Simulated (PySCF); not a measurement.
Al(F)3(MeCN) (C2H3AlF3N), SMILES N#CC.[F][Al]([F])[F] (of its parts, which are bonded in the computed structure), neutral, multiplicity 1. Atoms are numbered in the order given.

```xyz
10

Al     0.0000     0.0000    -1.0791
F     -0.4788     1.5645    -1.3845
F     -1.1155    -1.1969    -1.3845
F      1.5943    -0.3676    -1.3845
C      0.0000     0.0000     3.5054
C      0.0000     0.0000     2.0619
N      0.0000     0.0000     0.9124
H     -0.6472    -0.8090     3.8735
H     -0.3770     0.9650     3.8735
H      1.0242    -0.1560     3.8735
```
Charge 0, spin multiplicity 1.

Coordinates come from a PBE0-D3(BJ)/def2-SVP optimisation. The structure was generated by enumeration; whether it is a known compound was not checked.

Two levels are set side by side: PBE/pcSseg-1 (PySCF) and PBE0/pcSseg-1 (PySCF). GIAO shifts against CFCl3 (¹⁹F), NH3 (¹⁵N), TMS (¹H), TMS (¹³C) at the same level; non-relativistic, no solvent, atoms listed together averaged. Differences are taken from unrounded values.

| quantity | PBE |
|---|---|
| δ(¹⁹F) of F2, F3, F4 (ppm) | -217.6 |
| δ(¹³C) of C5 (ppm) | 2.3 |
| δ(¹³C) of C6 (ppm) | 119.7 |
| δ(¹⁵N) of N7 (ppm) | 228.4 |
| δ(¹H) of H8, H9, H10 (ppm) | 2.57 |

These are the PBE values. What does PBE0 give? (The exact figures need the calculation; the answer reports its results.)


| quantity | PBE0 | PBE minus PBE0 |
|---|---|---|
| δ(¹⁹F) of F2, F3, F4 (ppm) | -203.1 | -14.6 |
| δ(¹³C) of C5 (ppm) | 2.8 | -0.5 |
| δ(¹³C) of C6 (ppm) | 124.0 | -4.3 |
| δ(¹⁵N) of N7 (ppm) | 229.5 | -1.1 |
| δ(¹H) of H8, H9, H10 (ppm) | 2.65 | -0.07 |

Rough cost on one machine, each run with all the roots and properties that it gave: PBE0 against PBE within a factor of 2.
